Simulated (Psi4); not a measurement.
Psi4 was given this input:
```
memory 2 GB

molecule {
1 2
  C    -0.71874859    0.13634016   -0.02510292
  C     0.71874859   -0.13634016    0.02510292
  H    -1.25610398   -0.58656361   -0.67710659
  H    -1.12451718    1.77588568   -0.45242161
  H    -1.23187435   -0.16588763    0.91394436
  H     0.97235396   -1.16105611    0.29217710
  H     1.25610398    0.58656361    0.67710659
  H     1.23187435    0.16588763   -0.91394436
}

set basis def2-svp
set reference uks

energy('cam-b3lyp')
print_variables()
```

Predict the <S^2> from CAM-B3LYP/def2-SVP in Psi4.

0.755

Predict the nuclear repulsion energy from CAM-B3LYP/def2-SVP.

41.1011 Eh

What is the computed total energy (CAM-B3LYP/def2-SVP)?

-79.2070 Eh

Predict the number of basis functions from CAM-B3LYP/def2-SVP.

58

These values belong to the state on which the SCF converged, which isn't shown to be the lowest.

Roughly what does it cost on one core?

very roughly 13 core-seconds.
